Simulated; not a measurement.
Reactions of C$_{2}$H$_{7}$AlO (`[CH3][Al]([CH3])[OH]`).

Calculated with an electronic-structure code (gas phase, PBE0-D4/def2-TZVP geometries, no zero-point term in ΔE). CBS: MP2 limit from def2 TZ/QZ plus the TZ coupled-cluster correction, frozen cores. This one scheme is used for every species. DFT in def2-TZVPP. def2 core potentials past Kr. For Br, Sn outer-core shells are correlated without core-valence functions, which leaves a few kJ/mol of doubt a bond. Scalar relativity is left out up to krypton. Each species was taken in one conformer, which may not be the lowest. Close contacts that the SMILES don't draw, and that count in the energies: Cl···Al 2.60 Å in `[CH3][Al]([OH])[CH2]Cl`; O···B 1.70 Å in `BC(O)OBCl`; Cl···Al 2.55 Å in `[CH3][Al]([CH3])[O]BCl`; O···B 1.66 Å in `BC(O)O`.

```csv
reaction,ωB97X-V (eV),r2SCAN-D4 (eV),CCSD(T)/CBS(def2) (eV)
`[CH3][Al]([CH3])[OH]` + `[F][Al]([SH])[Br]` → `[CH3][Al]([OH])[F]` + `[CH3][Al]([SH])[Br]`,-0.24,-0.23,-0.24
`[CH3][Al]([CH3])[OH]` + `O[Si](F)(F)CCl` → `[CH3][Al]([OH])[CH2]Cl` + `C[Si](O)(F)F`,-0.21,-0.24,-0.21
`[CH3][Al]([CH3])[OH]` → `CC[O][AlH2]`,1.31,1.46,1.44
`[CH3][Al]([CH3])[OH]` + H–F → `[CH3][Al]([CH3])[F]` + H₂O,-0.57,-0.56,-0.56
`[CH3][Al]([CH3])[OH]` + `CSC(C)C` → `CC(C)[S][Al]([CH3])[CH3]` + CH₃OH,0.77,0.77,0.79
`[CH3][Al]([CH3])[OH]` + H₂O → `[CH3][Al]([OH])[OH]` + CH₄,-1.51,-1.54,-1.49
`[CH3][Al]([CH3])[OH]` + NH₃ → `[CH3][Al]([CH3])[NH2]` + H₂O,0.49,0.50,0.46
`[CH3][Al]([CH3])[OH]` + `[OH][SnH2][OH]` → `C[O][SnH2][OH]` + `[CH3][AlH][OH]`,1.06,1.15,1.14
`[CH3][Al]([CH3])[OH]` + `BC(O)OBCl` → `[CH3][Al]([CH3])[O]BCl` + `BC(O)O`,-0.38,-0.45,-0.39
`[CH3][Al]([CH3])[OH]` + `SBS` → `[CH3][Al]([OH])[SH]` + `CBS`,-0.52,-0.50,-0.53
```

Largest T1 diagnostic: 0.014, for `SBS`.

Wall times of runs on species here (2 to 20 atoms): PBE0-D4/def2-TZVPP single point (27 runs), 0.15 to 30 s each on 2 to 4 threads, plus one NVIDIA H100 GPU for 2 of the runs; PBE0-D4/def2-TZVP vibrational analysis (22 runs), 0.8 s to 4.7 min each on 2 to 4 threads. They ran on various AMD EPYC, Arm Neoverse and Intel Xeon processors (where recorded). Some hosts and some GPUs were shared with other jobs. The program was a development build.
